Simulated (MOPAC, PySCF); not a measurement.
C$_{5}$H$_{12}$, SMILES `C(C)(C)CC` (C–C–C–C torsion 63°), neutral singlet in the gas phase. 

Cartesian coordinates (Å):
```xyz
17

C      2.0857     0.0090     0.0660
C      0.7423    -0.6389     0.3907
C     -0.4514    -0.0641    -0.3822
C     -0.6986     1.4091    -0.0548
C     -1.7097    -0.8911    -0.1180
H      2.1118     1.0604     0.3563
H      2.9000    -0.4950     0.5899
H      2.2970    -0.0449    -1.0052
H      0.5409    -0.5499     1.4645
H      0.8051    -1.7115     0.1823
H     -0.2178    -0.1375    -1.4519
H     -0.9014     1.5364     1.0127
H     -1.5614     1.7914    -0.6041
H      0.1577     2.0347    -0.3091
H     -1.5587    -1.9395    -0.3841
H     -2.5590    -0.5165    -0.6933
H     -1.9826    -0.8521     0.9405
```
Charge 0, spin multiplicity 1.

All levels are single points at this geometry (B3LYP-D3(BJ)/def2-TZVP); Pople sets use spherical d functions. Orbital energies aren't observables, and empty levels follow the basis.

```csv
level,HOMO (eV),LUMO (eV),gap (eV),dipole (D),"vertical IE, Delta-SCF (eV)"
B3LYP-D3(BJ)/def2-TZVP in PySCF,-8.61,0.87,9.48,0.10,–
B3LYP/6-311+G** in PySCF,-8.62,0.15,8.76,0.10,–
M06-2X/6-31G* in PySCF,-9.96,3.45,13.41,0.07,–
HF/3-21G in PySCF,-12.00,6.87,18.88,0.05,–
PM6 in MOPAC,-11.03,4.20,15.23,0.08,–
PM7 in MOPAC,-11.06,4.12,15.18,0.07,–
```
